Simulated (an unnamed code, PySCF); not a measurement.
Complex: GeH4 (SMILES [GeH4]) (first 5 atoms) with CH4S (SMILES CS); geometry from B3LYP-D3(BJ)/def2-TZVP.
(charge 0, multiplicity 1):
```xyz
11

Ge     0.000     0.134     0.162
H     -1.524     0.285     0.226
H      0.418    -1.236     0.716
H      0.681     1.245     0.973
H      0.460     0.232    -1.305
C      1.059    -0.298     3.992
S     -0.752    -0.226     3.809
H      1.529    -0.697     3.095
H      1.389     0.729     4.133
H      1.344    -0.884     4.863
H     -0.954    -1.540     3.623
```

Quantity: the interaction energy.

Monomers are frozen at their geometry in the pair; levels with a basis set take the counterpoise correction.

Cores are frozen in the correlated methods. Filled d and f shells under p-block atoms count as core. CBS: X⁻³ extrapolation of the correlation energy, Hartree–Fock from the larger set.

Codes used: unnamed code (Gaussian basis) for Hartree–Fock, density functionals and correlated methods; PySCF for the dispersion terms. Values without a source in brackets are computed.

Costs are ratios of core time to PBE/def2-TZVPPD (roughly 14 s), for whole runs (searches for the state included, and forces where a run took them) on one shared machine, so rough; each difference counts from -1.97 kcal/mol (MP2/CBS(def2-TZVPPD, def2-QZVPPD) + ΔCCSD(T)/def2-SVPD, a level with limits of its own).

| level | basis functions | cost |
|---|---|---|
| SVWN5/def2-TZVPPD | 278 | ×0.8 |
| PBE/def2-TZVPPD | 278 | ×1 |
| PBE-D3(BJ)/def2-TZVPPD | 278 | ×1 |
| BLYP/def2-TZVPPD | 278 | ×1 |
| B3LYP/def2-TZVPPD | 278 | ×1 |
| B3LYP-D3(BJ)/def2-TZVPPD | 278 | ×1 |
| PBE0-D3(BJ)/def2-TZVPPD | 278 | ×1 |
| r2SCAN-D3(BJ)/def2-TZVPPD | 278 | ×2 |
| CAM-B3LYP-D3(BJ)/def2-TZVPPD | 278 | ×2 |
| B2PLYP-D3(BJ)/def2-TZVPPD | 278 | ×3 |
| MP2/def2-QZVPPD | 501 | ×3 |
| CCSD(T)/def2-SVPD | 149 | ×5 |

Each difference (kcal/mol): SVWN5/def2-TZVPPD -1.19; PBE/def2-TZVPPD 1.34; PBE-D3(BJ)/def2-TZVPPD -0.20; BLYP/def2-TZVPPD 3.09; B3LYP/def2-TZVPPD 2.45; B3LYP-D3(BJ)/def2-TZVPPD -0.22; PBE0-D3(BJ)/def2-TZVPPD -0.21; r2SCAN-D3(BJ)/def2-TZVPPD 0.09; CAM-B3LYP-D3(BJ)/def2-TZVPPD 0.05; B2PLYP-D3(BJ)/def2-TZVPPD 0.14; MP2/def2-QZVPPD 0.03; CCSD(T)/def2-SVPD 0.63.

The unnamed code is a first-principles code.
